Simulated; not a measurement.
`BN(C)[SiH2]Cl` + `CN[SiH3]` → `BN(C)[SiH3]` + `CN[SiH2]Cl` at 600 K and 1 bar (ligand exchange at a B–N bond).

Isolated molecules relaxed with PBE0-D4/def2-TZVP; ΔE leaves out vibrations. CCSD(T)/CBS adds triple-zeta CCSD(T) − MP2 to the extrapolated MP2 energy (def2 sets, frozen cores). Each species was taken in one conformer, which may not be the lowest.

```tsv
species	CCSD(T)/CBS energy (Eh)	H − E (kJ/mol)	S (J/(mol·K))
`BN(C)[SiH2]Cl`	-870.71740	291.0	452.8
`CN[SiH3]`	-386.04948	257.3	374.7
`BN(C)[SiH3]`	-411.47782	300.3	413.5
`CN[SiH2]Cl`	-845.29269	248.4	411.7
```

H − E and S are ideal-gas, rigid-rotor, harmonic terms from PBE0-D4/def2-TZVP, for one conformer and one mirror image of each species. 1 Eh = 2625.50 kJ/mol, R = 8.31446 J/(mol·K).

Question: By hand: ΔE, ΔH, ΔS and ΔG.

Answer: ΔE = (-411.47782) + (-845.29269) − (-870.71740) − (-386.04948) = -0.00363 Eh = -9.5 kJ/mol. Δ(H − E) = 300.3 + 248.4 − 291.0 − 257.3 = 0.4, so ΔH = -9.1 kJ/mol. ΔS = 413.5 + 411.7 − 452.8 − 374.7 = -2.3 J/(mol·K). ΔG = -9.1 − 600 × (-2.3)/1000 = -7.7 kJ/mol.

Question: By hand: the equilibrium constant, and the temperature at which ΔG would vanish if ΔH and ΔS stayed fixed.

Answer: log₁₀ K = −ΔG/(RT ln 10) = 0.7. ΔG = 0 at ΔH/ΔS = 3957 K, far beyond where these terms or the molecules hold.

The number of gas molecules stays the same, so ΔS is small and ΔH decides. A doubt of 5 kJ/mol in ΔE shifts log₁₀ K by 0.4 here. Other conformers and mirror images would add mixing entropy, several J/(mol·K) or more a flexible species. Modes under 60 cm⁻¹, often nearly free rotors, make the harmonic entropy too high. These are equilibria of isolated gas molecules and say nothing of rates. Largest T1 diagnostic: 0.012 (customary marks: 0.02 for closed shells, 0.045 for open ones).

Wall times of runs on species here (10 to 12 atoms): PBE0-D4/def2-TZVP relaxation (4 runs), 29 to 52 s each; PBE0-D4/def2-TZVP vibrational analysis (4 runs), 2.5 to 3.8 min each. They ran on 2 to 4 threads of Intel Xeon Platinum 8259CL (where recorded). Some hosts were shared, and the program was a development build.
